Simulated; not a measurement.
The numbers below are computed, except where a source is named.
Ionisation ladder of berkelium, from Bk XLV to Bk LXVI. Each ion is in the ground configuration listed by NIST, and IE = E(next ion) - E(this ion). Code: a radial shooting solver on a logarithmic mesh with Libxc functionals. Model: Dirac Kohn-Sham, PBE, spin-unpolarised, spherical densities, point nucleus; open shells are shared between the two j in proportion to 2j + 1.

Bk XLV: configuration [Kr] 4d10 4f7; E (hartree) -31055.6154; IE, Delta-SCF (eV) 2190.5; -e(HOMO) (eV) 2143.1; HOMO 4f7/2; <r> HOMO (bohr) 0.289; IE, NIST (eV) 2140; kind theory; error (eV) +50.5
Bk XLVI: configuration [Kr] 4d10 4f6; E (hartree) -30975.1174; IE, Delta-SCF (eV) 2268.9; -e(HOMO) (eV) 2220.9; HOMO 4f7/2; <r> HOMO (bohr) 0.287; IE, NIST (eV) 2240; kind theory; error (eV) +28.9
Bk XLVII: configuration [Kr] 4d10 4f5; E (hartree) -30891.7374; IE, Delta-SCF (eV) 2348.3; -e(HOMO) (eV) 2299.6; HOMO 4f7/2; <r> HOMO (bohr) 0.284; IE, NIST (eV) 2320; kind theory; error (eV) +28.3
Bk XLVIII: configuration [Kr] 4d10 4f4; E (hartree) -30805.4382; IE, Delta-SCF (eV) 2428.8; -e(HOMO) (eV) 2379.4; HOMO 4f7/2; <r> HOMO (bohr) 0.282; IE, NIST (eV) 2410; kind theory; error (eV) +18.8
Bk XLIX: configuration [Kr] 4d10 4f3; E (hartree) -30716.1828; IE, Delta-SCF (eV) 2510.2; -e(HOMO) (eV) 2460.1; HOMO 4f7/2; <r> HOMO (bohr) 0.280; IE, NIST (eV) 2490; kind theory; error (eV) +20.2
Bk L: configuration [Kr] 4d10 4f2; E (hartree) -30623.9347; IE, Delta-SCF (eV) 2592.6; -e(HOMO) (eV) 2541.9; HOMO 4f7/2; <r> HOMO (bohr) 0.277; IE, NIST (eV) 2580; kind theory; error (eV) +12.6
Bk LI: configuration [Kr] 4d10 4f1; E (hartree) -30528.6576; IE, Delta-SCF (eV) 2676.0; -e(HOMO) (eV) 2624.6; HOMO 4f7/2; <r> HOMO (bohr) 0.275; IE, NIST (eV) 2670; kind theory; error (eV) +6.0
Bk LII: configuration [Kr] 4d10; E (hartree) -30430.3157; IE, Delta-SCF (eV) 3112.4; -e(HOMO) (eV) 3044.2; HOMO 4d5/2; <r> HOMO (bohr) 0.298; IE, NIST (eV) 3080; kind theory; error (eV) +32.4
Bk LIII: configuration [Kr] 4d9; E (hartree) -30315.9376; IE, Delta-SCF (eV) 3190.4; -e(HOMO) (eV) 3121.6; HOMO 4d5/2; <r> HOMO (bohr) 0.296; IE, NIST (eV) 3154; kind theory; error (eV) +36.4
Bk LIV: configuration [Kr] 4d8; E (hartree) -30198.6922; IE, Delta-SCF (eV) 3269.0; -e(HOMO) (eV) 3199.5; HOMO 4d5/2; <r> HOMO (bohr) 0.294; IE, NIST (eV) 3232; kind theory; error (eV) +37.0
Bk LV: configuration [Kr] 4d7; E (hartree) -30078.5582; IE, Delta-SCF (eV) 3348.2; -e(HOMO) (eV) 3278.0; HOMO 4d5/2; <r> HOMO (bohr) 0.293; IE, NIST (eV) 3315; kind theory; error (eV) +33.2
Bk LVI: configuration [Kr] 4d6; E (hartree) -29955.5148; IE, Delta-SCF (eV) 3427.9; -e(HOMO) (eV) 3357.1; HOMO 4d5/2; <r> HOMO (bohr) 0.291; IE, NIST (eV) 3393; kind theory; error (eV) +34.9
Bk LVII: configuration [Kr] 4d5; E (hartree) -29829.5415; IE, Delta-SCF (eV) 3508.2; -e(HOMO) (eV) 3436.7; HOMO 4d5/2; <r> HOMO (bohr) 0.290; IE, NIST (eV) 3469; kind theory; error (eV) +39.2
Bk LVIII: configuration [Kr] 4d4; E (hartree) -29700.6182; IE, Delta-SCF (eV) 3589.0; -e(HOMO) (eV) 3516.8; HOMO 4d5/2; <r> HOMO (bohr) 0.288; IE, NIST (eV) 3630; kind theory; error (eV) -41.0
Bk LIX: configuration [Kr] 4d3; E (hartree) -29568.7252; IE, Delta-SCF (eV) 3670.3; -e(HOMO) (eV) 3597.5; HOMO 4d5/2; <r> HOMO (bohr) 0.287; IE, NIST (eV) 3709; kind theory; error (eV) -38.7
Bk LX: configuration [Kr] 4d2; E (hartree) -29433.8432; IE, Delta-SCF (eV) 3752.2; -e(HOMO) (eV) 3678.7; HOMO 4d5/2; <r> HOMO (bohr) 0.285; IE, NIST (eV) 3797; kind theory; error (eV) -44.8
Bk LXI: configuration [Kr] 4d1; E (hartree) -29295.9536; IE, Delta-SCF (eV) 3834.5; -e(HOMO) (eV) 3760.4; HOMO 4d5/2; <r> HOMO (bohr) 0.284; IE, NIST (eV) 3877; kind theory; error (eV) -42.5
Bk LXII: configuration [Kr]; E (hartree) -29155.0387; IE, Delta-SCF (eV) 4348.9; -e(HOMO) (eV) 4170.0; HOMO 4p3/2; <r> HOMO (bohr) 0.289; IE, NIST (eV) 4202; kind theory; error (eV) +146.9
Bk LXIII: configuration [Ar] 3d10 4s2 4p5; E (hartree) -28995.2194; IE, Delta-SCF (eV) 4431.5; -e(HOMO) (eV) 4251.2; HOMO 4p3/2; <r> HOMO (bohr) 0.288; IE, NIST (eV) 4281; kind theory; error (eV) +150.5
Bk LXIV: configuration [Ar] 3d10 4s2 4p4; E (hartree) -28832.3637; IE, Delta-SCF (eV) 4514.4; -e(HOMO) (eV) 4332.6; HOMO 4p3/2; <r> HOMO (bohr) 0.287; IE, NIST (eV) 4365; kind theory; error (eV) +149.4
Bk LXV: configuration [Ar] 3d10 4s2 4p3; E (hartree) -28666.4638; IE, Delta-SCF (eV) 4597.4; -e(HOMO) (eV) 4414.1; HOMO 4p3/2; <r> HOMO (bohr) 0.286; IE, NIST (eV) 4445; kind theory; error (eV) +152.4
Bk LXVI: configuration [Ar] 3d10 4s2 4p2; E (hartree) -28497.5139; IE, Delta-SCF (eV) 4680.4; -e(HOMO) (eV) 4495.8; HOMO 4p3/2; <r> HOMO (bohr) 0.284; IE, NIST (eV) 4940; kind theory; error (eV) -259.6

Reference values: NIST Atomic Spectra Database (exp. = measured, semi-emp. = semi-empirical, theory = theoretical value adopted there). The ionisation energy per charge of the ion left behind rises most, in proportion, at Bk LII ([Kr] 4d10), from 52.471 to 59.854 eV. Spin polarisation and multiplet splitting are left out, so open shells lie too high by an amount that depends on their filling. Sharing an open shell by 2j + 1 raises it above the true ground level by a part of the spin-orbit splitting, which enters the differences from NIST.

Beside tabulated values, note that spin-unpolarised runs miss the spin-polarisation part of the exchange energy of open shells.

Time and hardware: 23 timed runs behind this took 0.08 to 0.12 s of wall time each (median 0.1 s), on one thread (processor not recorded).
